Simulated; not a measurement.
The numbers below are computed, except where a source is named.
At II, 84 electrons, occupied as [Xe] 4f14 5d8 6s2 6p6 (not the ground configuration). Code: a radial shooting solver on a logarithmic mesh with Libxc functionals. Model: Dirac Kohn-Sham, PBEsol, spin-unpolarised, spherical densities, finite nucleus; open shells fill j = l - 1/2 first; Fermi nuclear charge, rms radius 5.5391 fm.

Normalised radial functions P(r) = r R(r) (large component), r in bohr:

r,5d3/2,6p3/2
0.00125,0.0001,0.0011
0.001694,0.0001,0.0020
0.002278,0.0002,0.0034
0.003087,0.0005,0.0059
0.00415,0.0010,0.0098
0.005625,0.0021,0.0164
0.007562,0.0043,0.0264
0.01025,0.0089,0.0417
0.01389,0.0182,0.0630
0.01867,0.0360,0.0883
0.02531,0.0700,0.1136
0.03403,0.1265,0.1253
0.04612,0.2142,0.1043
0.0625,0.3216,0.0323
0.08403,0.4009,-0.0773
0.1139,0.3670,-0.1672
0.1531,0.1370,-0.1362
0.2075,-0.2652,0.0484
0.2812,-0.5736,0.2334
0.3781,-0.4546,0.1776
0.5124,0.1458,-0.1379
0.689,0.8201,-0.3772
0.9337,1.1141,-0.2189
1.255,0.9006,0.2564
1.701,0.4757,0.6726
2.306,0.1632,0.7336
3.1,0.0355,0.5078
4.201,0.0039,0.2268
5.649,0.0002,0.0656
7.656,0.0000,0.0100

5d3/2: eigenvalue -60.300 eV, 2 radial nodes at r = 0.171, 0.482 bohr, <r> = 1.07 bohr, 90 % of the charge inside 1.57 bohr. 6p3/2: eigenvalue -15.888 eV, 4 radial nodes at r = 0.0687, 0.194, 0.455, 1.08 bohr, <r> = 2.38 bohr, 90 % of the charge inside 3.47 bohr.

Time and hardware: the calculation behind this needed 0.18 s of wall time on one thread (processor not recorded).
